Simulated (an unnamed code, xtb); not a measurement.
One start relaxed at several levels (xtb for GFN2-xTB, else the unnamed code in def2-TZVP; the unnamed code runs unrestricted): Cl5Si2 (intended: SMILES Cl[Si](Cl)[Si](Cl)(Cl)Cl), flat 2D drawing taken as the geometry.

```xyz
7

Cl    -1.5906    -1.3273     1.9739
Si     0.0626    -0.8732     0.8015
Cl     1.8255    -1.9471     1.0316
Si    -0.0470     0.6548    -0.6011
Cl    -0.1566     2.1829    -2.0037
Cl     1.9253     0.2970    -1.1451
Cl    -2.0193     1.0127    -0.0571
```
Charge 0, spin multiplicity 2.

The start has about C2v symmetry, which a relaxation tends to keep; saddle points are then followed down their imaginary modes, and whether a run stops on one can hang on numerical noise. Bonds are judged by distance (1.2 times the sum of covalent radii, 1.32 for bridging hydrogen, 1.5 where pieces are held stiffly; atoms across a flat four-ring of two O, N, S or halogen bridges, and doubly bridged s-block atoms, are not joined).

The multiplicity alone is fixed; the levels may sit in different spatial states.

| level | first stationary point | lowering from it (kcal/mol) | final structure | point group | Cl–Si bonds (Å) | Si–Si bonds (Å) | lowest mode (cm⁻¹) | rough cost (core-s, shared machine) |
|---|---|---|---|---|---|---|---|---|
| GFN2-xTB | very flat minimum (lowest mode 16 cm⁻¹; its symmetry is not resolved) | 0.0 | same bonds | Cs | 2.027 to 2.032 | 2.318 | 16 | - |
| PBE | saddle of order 2, 178i, 74i cm⁻¹ | 46.0 | same bonds | Cs | 2.055 to 2.070 | 2.372 | 21 | 800 |
| PBE0 | saddle of order 2, 148i, 73i cm⁻¹ | 50.9 | same bonds | Cs | [?] | [?] | 22 | 2000 |

Question: Estimate the withheld PBE0 entries.

Answer: 
- PBE0, Cl–Si bonds (Å): 2.036 to 2.049
- PBE0, Si–Si bonds (Å): 2.352

GFN2-xTB: The run left the plane of its flat start without a push: numerical noise or an electronic solution of lower symmetry broke it.
GFN2-xTB: This xTB method has no spin polarisation; the multiplicity only sets the occupations.
PBE, PBE0: At the end point <S²> = 0.75.
